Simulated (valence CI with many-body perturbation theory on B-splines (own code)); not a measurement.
Values are calculated unless marked as measured or tabulated.
A CI+MBPT run for Ds¹⁰⁴⁺

The program does CI of the valence electrons with many-body perturbation theory for a frozen closed Dirac-Fock core.

Command, and the settings that its task file holds:

```sh
python run_cv.py task.json out
```

```
atom Ds  Z=110  mass_number=282  rms_radius_fm=6.0522
core [He]
valence 2s4
avg = 1
basis = S
breit = 1
cap = 10000
capref = 1200
cscale = 1
de = 0.0
dress = 0
eps = 2e-08
extrap = 1
h = 0.27
hh = 1
l2 = 3
lcore = 6
maxit = 60
n2 = 5
natural = 1
nlev = 20
nno = [3, 3, 3, 2, 1]
nroot = 26
nsp = [3, 3, 2, 1, 0]
pt2 = 1
qed = 1
rpa = 1
s1 = 1
s2 = 1
s3 = 1
screen = 1
tol = 2e-05
whole = 1
```

(1) What became of the run, and why?

Results:

(1) It gave no result: a shell was given more electrons than it holds. The program said: "a valence shell holds more than 4l+2 electrons".
